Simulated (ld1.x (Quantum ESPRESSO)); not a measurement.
**Cutoff test, americium, TM**

americium (Am), norm-conserving Troullier–Martins (Kleinman–Bylander form), made with ld1.x (Quantum ESPRESSO) 7.5 (PW91, scalar-relativistic). Core [Xe] 4f14 5d10 6s2, reference 5f6 6p6 6d1 7s2 7p0. Waves: 7s (bound): rc 3.30 bohr; 6p (bound): rc 1.70 bohr; 6d (bound): rc 3.85 bohr; 5f (bound): rc 1.70 bohr. Local part: the f channel. Core correction: a·sin(br)/r model core inside 1.40 bohr.

The pseudo-atom Hamiltonian at the reference potential is diagonalised in spherical Bessel functions j_l(qr) that vanish at 20 bohr, with q² up to the cutoff. All-electron valence levels (Ry): 7s -0.3304, 6p -1.8650, 7p -0.0852, 6d -0.1577, 5f -0.4430.

Q: How do the lowest levels (Ry) of each channel move with the cutoff, and are there ghosts?

A:

```tsv
cutoff (Ry)	s #1	s #2	s #3	s #4	p #1	p #2	p #3	p #4	d #1	d #2	f #1	f #2	Σ f·Δε (mRy)
8	-16.1286	-0.3295	-0.0062	0.1125	-1.8109	-0.0851	0.0554	0.1781	-0.1511	0.0516	0.0991	0.2017	3586.3
12	-20.9210	-0.3304	-0.0062	0.1124	-1.8231	-0.0886	0.0538	0.1757	-0.1576	0.0510	0.0991	0.2014	3504.2
18	-24.5024	-0.3310	-0.3050	-0.0048	-1.8372	-0.0887	0.0537	0.1755	-0.1577	0.0509	0.0990	0.2009	3420.4
25	-26.1428	-1.9468	-0.3304	-0.0058	-1.8555	-0.0889	0.0535	0.1751	-0.1577	0.0509	0.0989	0.2001	3309.1
35	-27.3373	-4.2416	-0.3304	-0.0060	-1.9194	-1.6686	-0.0838	0.0561	-0.1577	0.0509	0.0985	0.1947	3575.9
50	-27.7225	-6.1824	-0.3304	-0.0060	-5.4539	-1.8629	-0.0849	0.0556	-0.1577	0.0509	-0.0819	0.1001	2179.0
60	-27.7455	-6.6148	-0.3304	-0.0061	-6.4709	-1.8645	-0.0849	0.0556	-0.1577	0.0505	-0.2651	0.0997	1070.0
80	-27.7479	-6.8648	-0.3304	-0.0061	-7.0499	-1.8649	-0.0850	0.0555	-0.3000	-0.1577	-0.4213	0.0995	131.2
100	-27.7497	-6.8894	-0.3304	-0.0061	-7.0800	-1.8650	-0.0850	0.0555	-0.3837	-0.1577	-0.4417	0.0995	8.3
120	-27.7509	-6.8897	-0.3304	-0.0061	-7.0804	-1.8650	-0.0850	0.0555	-0.3877	-0.1577	-0.4429	0.0995	0.7
160	-27.7514	-6.8914	-0.3304	-0.0061	-7.0818	-1.8650	-0.0850	0.0555	-0.3882	-0.1577	-0.4430	0.0995	0.4
400	-27.7514	-6.8917	-0.3304	-0.0061	-7.0823	-1.8650	-0.0850	0.0555	-0.3885	-0.1577	-0.4430	0.0995	0.0
```

Result: ghost states, extra bound levels that the all-electron valence spectrum of the same l lacks: s at -377.6 eV, p at -96.4 eV, s at -93.8 eV, d at -5.3 eV (a true bound ghost makes a file unfit for plane-wave use); 10 mRy is reached at 100 Ry and 1 mRy at 120 Ry.

1 of 7 tests not solved or not reliable.

Cost: the run behind this took 2.5 s on one thread (processor not recorded).
